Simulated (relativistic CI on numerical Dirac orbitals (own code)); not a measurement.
**Ions with 76 electrons, Cm²⁰⁺ to Lr²⁷⁺**

Method of calculation: Dirac-Coulomb-Breit CI, orbitals from a KLI potential per configuration, QED by a radiative potential, unscaled Slater integrals (own radial code, finite nucleus).

CI space (outside the closed core [Kr] 4d10 4f14 5s2): 5p⁶5d⁸, 5p⁶5d⁶6s², 5p⁶5d⁷6s, 5p⁶5d⁷5f, 5p⁵5d⁹, 5p⁶5d⁷6p, 5p⁴5d¹⁰. Levels of other configurations are missing.

Energies above each ion's lowest level, in eV. Levels are followed by their leading LS label, which can pass from one level to another where the coupling changes.

```
  Ion  5p⁶5d⁸ ³F4  5p⁶5d⁸ ¹D2  5p⁶5d⁸ ³P0  5p⁶5d⁸ ³F3  5p⁶5d⁸ ³P2  5p⁶5d⁸ ³P1  5p⁶5d⁸ ¹G4
Cm²⁰⁺           0      1.9717      6.2908      12.076       14.23      15.231      15.936
Bk²¹⁺           0      2.0157      6.4732      13.115       15.33      16.351      17.058
Cf²²⁺           0      2.0593       6.654      14.212      16.486      17.527      18.237
Es²³⁺           0      2.1027      6.8333      15.367        17.7      18.762      19.474
Fm²⁴⁺           0      2.1457      7.0112      16.583      18.975      20.057      20.771
Md²⁵⁺           0      2.1886      7.1878      17.861      20.313      21.415       22.13
No²⁶⁺           ?           ?           ?           ?           ?           ?           ?
Lr²⁷⁺           0      2.2739       7.538      20.614      23.182      24.325      25.043
```

(1) Fill in the row of No²⁶⁺.

The lowest level keeps the configuration 5p⁶5d⁸ and J = 4 throughout.

Between Z = 100 and 103 the energy of 5p⁶5d⁸ ¹D2 follows a local power law Z^2.0. For orientation: electrostatic splittings inside a shell grow about linearly with the screened charge, excitations that change n as its square, and fine structure as its fourth power; written in Z itself the exponents are larger, since the screened charge grows faster in proportion.

Results:

(1) 5p⁶5d⁸ ³F4 0, 5p⁶5d⁸ ¹D2 2.2313, 5p⁶5d⁸ ³P0 7.3634, 5p⁶5d⁸ ³F3 19.204, 5p⁶5d⁸ ³P2 21.714, 5p⁶5d⁸ ³P1 22.837, 5p⁶5d⁸ ¹G4 23.553 (eV).

Cost: 8 timed runs behind this needed 0.99 to 1.1 s of wall time each (median 1 s), on one thread (processor not recorded).
